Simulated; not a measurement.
WSe, multiplicity 7 (most likely an excited state: the isovalent WO and WS have triplet ground states, with shorter and stiffer bonds, so these constants are not those of ground-state WSe), most abundant isotopes (183.9509 and 79.9165 u). Constants from fifth-degree fits in 1/R to seven points on the lowest solution found; no spin–orbit coupling, no relativity up to Kr; ω_e x_e and α_e move by some per cent with the fit.

Correlated levels freeze the inner cores; with def2 sets outer-core shells near the valence are correlated too.

Programs: an electronic-structure code with Gaussian orbitals. Values without a source in brackets are computed. In def2 rows elements past Kr take small-core potentials, without spin–orbit coupling.

```csv
level,r_e (Å),ω_e (cm⁻¹),ω_e x_e (cm⁻¹),α_e (cm⁻¹)
PBE/def2-TZVPP,2.5185,227.9,0.523,0.000144
CCSD(T)/def2-TZVPP,2.5104,238.8,0.509,0.000135
```

Question: Derive the rotational constants, the centrifugal constant, the fundamental, the zero-point energy and the force constant.

Answer: 
μ = 55.71251 u.
- PBE/def2-TZVPP: B_e = 16.8576/(μ r_e²) = 0.047706 cm⁻¹; B₀ = B_e − α_e/2 = 0.047633 cm⁻¹; D = 4B_e³/ω_e² = 8.36e-09 cm⁻¹; fundamental ω_e − 2ω_e x_e = 227 cm⁻¹; zero-point energy ω_e/2 − ω_e x_e/4 = 114 cm⁻¹; k = μ(2πcω_e)² = 171 N/m
- CCSD(T)/def2-TZVPP: B_e = 16.8576/(μ r_e²) = 0.048014 cm⁻¹; B₀ = B_e − α_e/2 = 0.047946 cm⁻¹; D = 4B_e³/ω_e² = 7.76e-09 cm⁻¹; fundamental ω_e − 2ω_e x_e = 238 cm⁻¹; zero-point energy ω_e/2 − ω_e x_e/4 = 119 cm⁻¹; k = μ(2πcω_e)² = 187 N/m
